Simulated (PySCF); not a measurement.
# Finite-field polarisability of Te⁺ (tellurium, charge +1)

[Kr] 4d10 5s2 5p3, high-spin 4S determinant. All numbers are calculated (PySCF 2.14, scalar relativity through the core potential, in aug-cc-pwCVTZ-PP with ECP28MDF). Frozen: 4s2 4p6 4d10. Energy changes in a uniform field (μhartree):

```
axis  F (au)        HF       MP2      CCSD   CCSD(T)
   x   0.003  -100.673   -99.681   -99.759   -99.778
   x   0.006  -402.797  -398.832  -399.146  -399.224
```

Question: Derive α along x at CCSD(T) from the two fields.

Answer: With ΔE = −αF²/2 − γF⁴/24, α = −(16 ΔE(F) − ΔE(2F))/(6F²) = 22.17 bohr³.

Question: And the mean polarisability at each level?

Answer: HF 22.37, MP2 22.15, CCSD 22.17, CCSD(T) 22.17 bohr³.
